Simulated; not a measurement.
Values are calculated unless marked as measured or tabulated.
All-electron atom: Po64+ in [Ar] 3d2. Level of theory: scalar-relativistic Kohn-Sham, PBE, spin-polarised, spherical densities, finite nucleus; open shells are filled with parallel spins first (spin-orbit coupling, left out, can overturn this in heavy ions); Fermi nuclear charge, rms radius 5.5628 fm (a radial shooting solver on a logarithmic mesh with Libxc functionals).

Normalised radial functions P(r) = r R(r), r in bohr:

r	2p down	3s down	3d down
0.0006627	0.0146	0.3454	0.0000
0.0008225	0.0207	0.4035	0.0000
0.001021	0.0295	0.4694	0.0001
0.001267	0.0419	0.5433	0.0001
0.001572	0.0596	0.6247	0.0003
0.001952	0.0847	0.7125	0.0005
0.002422	0.1201	0.8041	0.0008
0.003006	0.1701	0.8955	0.0014
0.003731	0.2402	0.9802	0.0026
0.004593	0.3334	1.0463	0.0044
0.005701	0.4658	1.0861	0.0079
0.007075	0.6455	1.0794	0.0139
0.008781	0.8846	1.0055	0.0244
0.0109	1.1948	0.8421	0.0426
0.01353	1.5841	0.5695	0.0735
0.01679	2.0509	0.1791	0.1250
0.02083	2.5768	-0.3156	0.2088
0.02586	3.1180	-0.8639	0.3407
0.03184	3.5842	-1.3509	0.5314
0.03951	3.9131	-1.6716	0.8137
0.04904	3.9765	-1.6369	1.1919
0.06086	3.6980	-1.1167	1.6528
0.07554	3.0824	-0.1131	2.1427
0.09375	2.2449	1.1608	2.5580
0.1164	1.3849	2.2951	2.7612
0.1444	0.6963	2.8493	2.6325
0.1792	0.2718	2.6237	2.1524
0.2207	0.0818	1.8640	1.4829
0.2739	0.0161	0.9752	0.8016
0.3399	0.0020	0.3617	0.3250
0.4218	0.0001	0.0888	0.0920
0.5236	0.0000	0.0132	0.0167

2p down: eigenvalue -19171.8 eV, 0 radial nodes, <r> = 0.0591 bohr, 90 % of the charge inside 0.0964 bohr. 3s down: eigenvalue -8321.7 eV, 2 radial nodes at r = 0.0182, 0.0771 bohr, <r> = 0.160 bohr, 90 % of the charge inside 0.233 bohr. 3d down (empty): eigenvalue -7020.6 eV, 0 radial nodes, <r> = 0.142 bohr, 90 % of the charge inside 0.217 bohr.

Time and hardware: the calculation behind this took 0.13 s of wall time on one thread (processor not recorded).
